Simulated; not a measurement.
Program: an electronic-structure code.

input.yaml

```yaml
crystal:
  periodic: [false, false, false]
  atoms:
    - { symbol: "N", position_ang: [-0.969504, 0.817079, -0.909046] }
    - { symbol: Si, position_ang: [0.5767, 0.155529, -0.275339] }
    - { symbol: C, position_ang: [0.217333, -0.57221, 1.425977] }
    - { symbol: S, position_ang: [-0.547539, -1.96986, 1.726197] }
    - { symbol: H, position_ang: [-1.62295, -0.004534, -1.027218] }
    - { symbol: H, position_ang: [-0.792133, 1.093265, -1.913459] }
    - { symbol: H, position_ang: [1.156608, -0.885254, -1.115125] }
    - { symbol: H, position_ang: [1.513594, 1.256742, -0.202097] }
    - { symbol: H, position_ang: [0.55639, 0.062943, 2.273011] }
basis:
  gaussian: { orbitals: STO-3G }
hamiltonian:
  xc: r2scan
  dispersion: d4
neb:
  order_check: false
  images: 9
  f_tol: 0.03
  max_iterations: 8
  final_atoms:
    - { symbol: "N", position_ang: [-0.969504, 0.817079, -0.909046] }
    - { symbol: Si, position_ang: [0.5767, 0.155529, -0.275339] }
    - { symbol: C, position_ang: [0.217333, -0.57221, 1.425977] }
    - { symbol: S, position_ang: [-0.547539, -1.96986, 1.726197] }
    - { symbol: H, position_ang: [-1.62295, -0.004534, -1.027218] }
    - { symbol: H, position_ang: [-0.792133, 1.093265, -1.913459] }
    - { symbol: H, position_ang: [1.156608, -0.885254, -1.115125] }
    - { symbol: H, position_ang: [1.513594, 1.256742, -0.202097] }
    - { symbol: H, position_ang: [0.55639, 0.062943, 2.273011] }
  initial_path: idpp
```

Run as:

```bash
$ dft run input.yaml --threads 1 --pin off --max-ram 2048MiB --backend cpu --events-out ev --progress --plain --runs-dir out
```

What does the program answer?

The input was rejected before any iteration.

```
Error: invalid value for `neb.final_atoms`: is identical to crystal.atoms — the two endpoints must differ for a path to exist
```

Timing: the r2SCAN-D4/STO-3G path search behind this (9 atoms in its input) lasted 0.03 s of wall time on one thread of Arm Neoverse V1. The host was shared, so the time is rough. The program was a development build.
